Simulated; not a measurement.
All-electron atom: the oxygen ion O3+ in [He] 2s2 2p1. All-electron calculation, non-relativistic Kohn-Sham, PBE, spin-polarised, spherical densities, point nucleus; open shells are filled with parallel spins first. Program: a radial shooting solver on a logarithmic mesh with Libxc functionals.

Local quantities along the radius. ELF = 1/(1 + alpha^2) is the electron localisation function; alpha = (tau - tau_W)/tau_unif compares the Pauli kinetic energy density with that of the uniform gas (summed over spins).

```
   r/bohr * ELF (the largest magnitude, 1, reaches the edge; | marks zero)
  0.01143 |                                                      *
  0.01397 |                                                      *
  0.01706 |                                                      *
  0.02083 |                                                      *
  0.02545 |                                                      *
  0.03108 |                                                      *
  0.03796 |                                                      *
  0.04637 |                                                      *
  0.05618 |                                                      *
  0.06862 |                                                      *
  0.08382 |                                                      *
   0.1024 |                                                      *
    0.125 |                                                      *
   0.1527 |                                                      *
   0.1865 |                                                     *
   0.2278 |                                                  *
   0.2783 |                              *
   0.3399 |       *
   0.4151 |   *
   0.5071 |        *
   0.6193 |                               *
   0.7564 |                                               *
   0.9239 |                                                  *
    1.128 |                                                  *
    1.378 |                                                *
    1.684 |                                        *
    2.056 |                     *
    2.511 |   *
    3.068 *
```

On this mesh the ELF has minima near r = 0.42 bohr, which separate the shells, and maxima near 1.0 (0.93).

Cost: the calculation behind this needed 0.09 s on one thread of Arm Neoverse N1. The host was shared with other jobs.
